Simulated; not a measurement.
Coupled-cluster diagnostics for the cluster Ta2Si (the lowest singlet isomer of a short search).

Geometry of the singlet (PBE-D4/def2-TZVP):

```xyz
3

Ta   -1.1026   -0.2468   -0.7485
Ta   -0.0989    1.0358    0.8685
Si    1.2014   -0.7889   -0.1200
```

In the def2 sets Ta takes a core potential; there is no spin–orbit coupling. Correlated methods freeze 5 core orbitals; core or outer-core shells of Ta are correlated, in sets that lack core-valence functions. At PBE0-D4/def2-TZVP a broken-symmetry singlet of charge 0 lies 0.15 eV below the triplet, each at its own geometry. At PBE0-D4/def2-TZVP a broken-symmetry singlet of charge 0 lies 0.24 eV below the quintet, each at its own geometry. The structure comes from a short search, and lower isomers may exist.

Geometry of the charge 0 triplet (PBE-D4/def2-TZVP):

| atom | x (Å) | y (Å) | z (Å) |
| --- | --- | --- | --- |
| Ta1 | -1.279 | 0.268 | -0.384 |
| Ta2 | 0.797 | -0.622 | -0.913 |
| Si3 | 0.482 | 0.355 | 1.297 |

Geometry of the charge 0 quintet (PBE-D4/def2-TZVP):

```xyz
3

Ta   -0.9192    0.3557    1.0220
Ta    0.8502    0.9704   -0.5927
Si    0.0690   -1.3261   -0.4293
```

(1) Estimate the CCSD(T) correlation energy, the shares of MP2 and (T), T1 and the reference's ⟨S²⟩ for: charge 0, singlet, own geometry in def2-TZVPP; charge 0, singlet, own geometry in def2-TZVPD; charge 0, triplet, own geometry in def2-TZVPP; charge 0, quintet, own geometry in def2-TZVPP; charge 1, doublet, vertical in def2-TZVPP; charge -1, doublet, vertical in def2-TZVPD; and the rough time on 4 threads of Arm Neoverse V1 on a shared host.

## Answers

(1) 
```tsv
state	basis	correlation (eV)	MP2 share (%)	(T) share (%)	T1	⟨S²⟩ (pure)	wall time	remarks
charge 0, singlet, own geometry	def2-TZVPP	-27.276	107.5	8.6	0.053	0.00 (0.00)	22 s	large T1, restricted SCF unstable
charge 0, singlet, own geometry	def2-TZVPD	-23.929	109.2	8.5	0.050	0.00 (0.00)	32 s	large T1, restricted SCF unstable
charge 0, triplet, own geometry	def2-TZVPP	-25.045	90.6	8.1	0.120	4.04 (2.00)	73 s	large T1, spin-contaminated
charge 0, quintet, own geometry	def2-TZVPP	-24.660	92.6	7.8	0.105	7.08 (6.00)	63 s	large T1, spin-contaminated
charge 1, doublet, vertical	def2-TZVPP	-24.050	88.8	8.0	0.142	3.44 (0.75)	64 s	large T1, spin-contaminated
charge -1, doublet, vertical	def2-TZVPD	-22.618	92.0	7.8	0.118	3.13 (0.75)	47 s	large T1, spin-contaminated
```
Customary marks for T1 are 0.02 (closed shells), 0.045 (open shells) and about 0.05 (3d metals). T1 exceeds 0.02 in 6 of 6 rows and 0.045 in 6; the higher it lies, the less the single-reference result can be trusted.
